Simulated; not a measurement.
Reaction (formal exchange of groups at a B–S bond): `NB[S][GeH3]` + `BC` → `CBBN` + `[SH][GeH3]`

Program: an electronic-structure code. Geometries: PBE0-D4/def2-TZVP. ΔE: electronic, gas phase. CCSD(T)/CBS adds triple-zeta CCSD(T) − MP2 to the extrapolated MP2 energy (def2 sets, frozen cores). This one scheme is used for every species. Functionals use def2-TZVPP. For Ge outer-core shells are correlated without core-valence functions, which leaves a few kJ/mol of doubt a bond. Scalar relativity is left out up to krypton. Each species was taken in one conformer, which may not be the lowest.

**Question.** Is it downhill or uphill in electronic energy at CCSD(T)/CBS, and by how much? (Best estimate.)

**Answer.** The calculation gave: Uphill: ΔE = +22.2 kcal/mol.

**Question.** What do these levels give: LDA (SPW92), revPBE-D4, B97M-V, ωB97M-V, PBE, MP2/def2-TZVPP? (An estimate is asked.)

**Answer.** The calculation gave: LDA (SPW92) 20.4, revPBE-D4 21.0, B97M-V 21.1, ωB97M-V 22.0, PBE 19.9, MP2/def2-TZVPP 24.6 kcal/mol.

Largest T1 diagnostic among the species: 0.012.

The D4 term adds +1.0 kcal/mol with B3LYP and +0.5 kcal/mol with PBE0; it sums over pairs of atoms, weighted by their polarisabilities, and B3LYP, whose exchange is more repulsive, gets the larger term. From PBE to PBE0 (25 % exact exchange), in def2-TZVPP and without D4, ΔE moves by +0.8 kcal/mol. Leaving LDA and LC-ωPBE aside and taking each functional with its dispersion term where it has one, the values, not all of them listed here, spread over 2.3 kcal/mol, from PBE-D4 to PBE-QIDH.

B3LYP here is the variant with VWN-RPA as its local correlation; programs differ in this.

Wall-clock times of runs on species here (6 to 11 atoms): revPBE-D4/def2-TZVPP single point (4 runs), 1.1 to 2.4 s each; PBE0-D4/def2-TZVPP single point (4 runs), 1.3 to 2.9 s each; wB97M-V/def2-TZVPP single point (4 runs), 3.8 to 13 s each; PBE0-D4/def2-TZVP vibrational analysis (4 runs), 33 s to 2.1 min each. They ran on 2 to 4 threads of Arm Neoverse V2 or Intel Xeon 6975P-C (where recorded). Some hosts were shared with other jobs. The program was a development build.
